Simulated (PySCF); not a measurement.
Isomers of C6H11F3, one conformer each; single-point electronic energies without zero-point terms and without any empirical dispersion term.

Computed with PySCF at PBE0/pcSseg-1, non-relativistic, each on one gas-phase PBE0-D3(BJ)/def2-SVP geometry that isn't relaxed in the solvent. The solvent is an IEF-PCM continuum (Bondi radii, 1.10 Å for H, scaled by 1.2). Only the electrostatic response of the medium enters.

```tsv
isomer	relative energy, gas (kcal/mol)	dipole (D)
`CCC[C@@H](C)C(F)(F)F`	0.0	2.42
`CC(C)[C@H](C)C(F)(F)F`	0.8	2.29
`CC(F)(F)C(C)(C)CF`	9.4	2.18
`CC[C@@](C)(F)CC(F)F`	9.6	2.24
`FC(CCC[C@@H](F)C)F`	11.2	2.25
`CC(C)(CF)CC(F)F`	14.9	3.36
`C[C@H](C(F)F)[C@@H](C)CF`	15.5	3.20
`C[C@@H](CF)[C@@H](C)C(F)F`	15.7	1.91
```

Task: How do the relative energies look in tetrahydrofuran (ε = 7.426)?

Result: 
```csv
isomer,"relative energy, solvent (kcal/mol)",E(solvent) − E(gas) (kcal/mol),dipole in solvent (D)
`CCC[C@@H](C)C(F)(F)F`,0.0,-2.0,2.78
`CC(C)[C@H](C)C(F)(F)F`,0.9,-2.0,2.69
`CC(F)(F)C(C)(C)CF`,8.1,-3.3,2.65
`CC[C@@](C)(F)CC(F)F`,7.9,-3.7,2.66
`FC(CCC[C@@H](F)C)F`,8.7,-4.5,2.56
`CC(C)(CF)CC(F)F`,12.9,-4.1,4.04
`C[C@H](C(F)F)[C@@H](C)CF`,13.7,-3.7,3.81
`C[C@@H](CF)[C@@H](C)C(F)F`,13.8,-3.9,2.31
```

The lowest stays, but the order above it changes. Conformers: `[CH3:1][CH2:2][CH2:3][C@@H:4]([CH3:5])[C:6]([F:7])([F:8])[F:9]` with C1–C2–C3–C4 176°, C2–C3–C4–C5 66°; `[CH3:1][CH:2]([CH3:3])[C@H:4]([CH3:5])[C:6]([F:7])([F:8])[F:9]` with C1–C2–C4–C5 -73°; `[CH3:1][C:2]([F:3])([F:4])[C:5]([CH3:6])([CH3:7])[CH2:8][F:9]` with C1–C2–C5–C6 61°, C2–C5–C8–F9 180°; `[CH3:1][CH2:2][C@@:3]([CH3:4])([F:5])[CH2:6][CH:7]([F:8])[F:9]` with C1–C2–C3–C4 67°, C2–C3–C6–C7 -59°, C3–C6–C7–F8 74°; `[CH3:1][C@H:2]([F:3])[CH2:4][CH2:5][CH2:6][CH:7]([F:8])[F:9]` with C1–C2–C4–C5 179°, C2–C4–C5–C6 -177°, C4–C5–C6–C7 -179°, C5–C6–C7–F8 180°; `[CH3:1][C:2]([CH3:3])([CH2:4][F:5])[CH2:6][CH:7]([F:8])[F:9]` with C1–C2–C4–F5 -177°, C1–C2–C6–C7 -179°, C2–C6–C7–F8 -67°; `[CH3:1][C@H:2]([CH:3]([F:4])[F:5])[C@@H:6]([CH3:7])[CH2:8][F:9]` with C1–C2–C3–F4 59°, C1–C2–C6–C7 -77°, C2–C6–C8–F9 52°; `[CH3:1][C@@H:2]([CH2:3][F:4])[C@@H:5]([CH3:6])[CH:7]([F:8])[F:9]` with C1–C2–C3–F4 -178°, C1–C2–C5–C6 -50°, C2–C5–C7–F8 51°. `FC(CCC[C@@H](F)C)F` gains most from the continuum, while `CC(C)(CF)CC(F)F` has the largest gas-phase dipole. The gains span 2.5 kcal/mol, the gas-phase energies 15.7 kcal/mol.

Timing: 16 timed runs behind this (PBE0/pcSseg-1 NMR shielding; inputs of 20 atoms) took 23 to 84 s of wall time each (median 52 s), on one thread of various AMD EPYC and Arm Neoverse processors. The hosts were shared with other jobs, which can slow a run.
